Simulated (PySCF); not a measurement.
Predicted microwave data (PBE0-D3(BJ)/def2-SVP geometry optimisation, gas phase in PySCF 2.14.0) for one isomer of C4H13GeN:

- Rotational constants: A = 2529, B = 1575, C = 1080 MHz
- Dipole components: |μa| = 0.51 D, |μb| = 0.19 D, |μc| = 0.18 D
- Inertial defect: -52.60 u·Å²
- κ: -0.32

Question: Which candidate fits, each taken in the one conformer that was computed?
A. `[H][Ge]([H])([H])[N](CC)CC` (GeH3(NEt2))
B. `[H][Ge]([H])([CH3])[N](C)CC` (GeH2Me(NMeEt))
C. GeHMe2(NMe2) (`[H][Ge]([CH3])([CH3])[N](C)C`)

Answer: A. It is [H][Ge]([H])([H])[N](CC)CC, an asymmetric top, point group C1. The candidates at the same level (rigid rotor, commonest isotopes):

| SMILES | A (MHz) | B (MHz) | C (MHz) | μa (D) | μb (D) | μc (D) | Δ (u·Å²) | point group | rotor |
| --- | --- | --- | --- | --- | --- | --- | --- | --- | --- |
| [H][Ge]([H])([H])[N](CC)CC | 2529 | 1575 | 1080 | 0.51 | 0.19 | 0.18 | -52.60 | C1 | asymmetric top |
| [H][Ge]([H])([CH3])[N](C)CC | 4159 | 1420 | 1181 | 0.13 | 0.47 | 0.13 | -49.29 | C1 | asymmetric top |
| [H][Ge]([CH3])([CH3])[N](C)C | 3158 | 1787 | 1510 | 0.39 | 0.03 | 0.70 | -108.15 | C1 | asymmetric top |

`[H][Ge]([H])([CH3])[N](C)CC` has A 64 % too high; `[H][Ge]([CH3])([CH3])[N](C)C` has C 40 % too high. No structure here is proved a minimum.

Timing: 3 timed runs behind this (PBE0-D3(BJ)/def2-SVP geometry optimisation; inputs of 19 atoms) took 69 s to 3.4 min of wall time each, on one thread of various AMD EPYC and Arm Neoverse processors. The hosts were shared, so the times are rough.
